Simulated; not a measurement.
The gradient vanishes at this geometry of ReO2Cl3.

```xyz
6

Re    -0.1646    -0.1646    -0.0260
Cl    -0.1411    -0.1411     2.1727
Cl     2.0885    -0.0094    -0.6324
Cl    -0.0094     2.0885    -0.6324
O     -1.7869     0.0134    -0.4408
O      0.0134    -1.7869    -0.4408
```
Charge 0, spin multiplicity 1.

Is this stationary point a minimum or a saddle point for PBE0-D3(BJ)/def2-TZVP with def2 ECPs, restricted? Give the evidence from the Hessian.

First-order saddle, 105i cm⁻¹. Vibrational wavenumbers (cm⁻¹): 105i, 139, 187, 228, 241, 281 (the lowest ones). The lowest imaginary mode moves mainly O6, O5, Cl4, Cl3, Cl2. Stepping along it and relaxing lowers the energy by 16.3 kcal/mol: the bonds are kept, in a shape that is distorted trigonal bipyramidal, trans Cl/Cl (that point against this one: Cl–Re 2.29/2.31 against 2.20/2.34 Å; sorted bond angles differing by up to 60°), and the point group is then C2v (minimum). The finite-difference Hessian keeps the D3 coordination weights fixed. Spin–orbit coupling is left out, which matters for heavy atoms.
